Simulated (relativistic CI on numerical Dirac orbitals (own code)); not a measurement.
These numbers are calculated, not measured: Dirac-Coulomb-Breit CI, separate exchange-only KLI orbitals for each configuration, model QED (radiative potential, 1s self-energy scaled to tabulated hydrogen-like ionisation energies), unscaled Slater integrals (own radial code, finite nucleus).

The strongest absorption lines from the ground level of an ion, among the configurations computed and to levels below about 663 eV (vacuum wavelength in nm, gf): 2.5893 (0.68), 2.6242 (2.7), 3.3577 (4.1), 3.3594 (2.9), 3.3624 (6.5), 3.9930 (1.3), 6.0564 (5.8), 6.1637 (2.8).

Question: Which ion is it?
A. Fm XXXIV
B. Hs XLIV
C. Cn XLVI
D. Hs XLII

Answer: D. Hs XLII has 67 electrons and the ground level 4f¹⁴5s²5p⁵ ²P°3/2; the strongest line goes to 4f¹⁴5s²5p⁴5d ²D5/2. The pattern of lines fixes the number of electrons, and along that sequence the line energies rise steadily with the charge (about as its square where n changes within one kind of shell, about linearly where n is kept but much faster in heavy ions where fine structure, which grows about as Z⁴, sets the gap, and irregularly where shells cross), which fixes Z. Configurations outside the model, such as inner-shell arrays, can give stronger lines. At this charge energies of transitions that change n are usually good to better than 1 %, and those within a shell (Δn = 0) to a few per cent.

LS names give the leading component of a level, which can be under half, so a name can repeat, a term be missing and a line seem to break the LS rules.

Run time: the run behind this took 1.2 s of wall time on one thread of Arm Neoverse V1. The host was shared, so the time is rough.
